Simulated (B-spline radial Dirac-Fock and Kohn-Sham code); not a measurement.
Levels of muonic ²²²Rn

Nucleus: ²²²Rn, Fermi distribution (skin thickness 2.3 fm), rms radius 5.6915 fm (measured, Angeli and Marinova 2013).

The run's input, task.json:

```json
{"items": [{
  "Z": 86,
  "q": 0,
  "cfg": [[1, 0, 2], [2, 0, 2], [2, 1, 6], [3, 0, 2], [3, 1, 6], [3, 2, 10], [4, 0, 2], [4, 1, 6], [4, 2, 10], [4, 3, 14], [5, 0, 2], [5, 1, 6], [5, 2, 10], [6, 0, 2], [6, 1, 6]],
  "A": 222,
  "rrms": 5.6915,
  "do": "muonic",
  "nuclei": [[222, 222.017576, 5.6915, "measured", "fermi"]]
}]}
```

Run with: `python xray2_run.py task.json out`

Method: the Dirac equation of a negative muon with reduced mass in the field of a spherical finite nucleus, with the Uehling potential to all orders; nuclear polarisation, deformation, hyperfine structure, self-energy, higher-order vacuum polarisation, relativistic recoil and electron screening are left out. Computed with a radial atomic solver.

```
level  binding (keV)  point nucleus, no QED (keV)  vacuum polarisation (keV)  ⟨r⟩ (fm)
1s1/2          11160                        23390                     69.616       8.1
2s1/2           3874                         6018                     20.818      23.6
2p1/2           5248                         6018                     35.266      14.8
2p3/2           5048                         5334                     32.612      15.6
3s1/2           1914                         2595                      8.223      48.2
3p1/2           2339                         2595                     11.867      36.7
3p3/2           2288                         2391                     11.319      37.6
3d3/2           2396                         2391                     11.977      29.7
3d5/2           2345                         2337                     11.181      30.6
```

Q: By how much does the finite nuclear size lower the 1s binding energy?

A: By 12290 keV, 52.55 % of the point-nucleus value (point value plus vacuum polarisation less the binding energy). The 1s orbit has ⟨r⟩ = 8.1 fm.
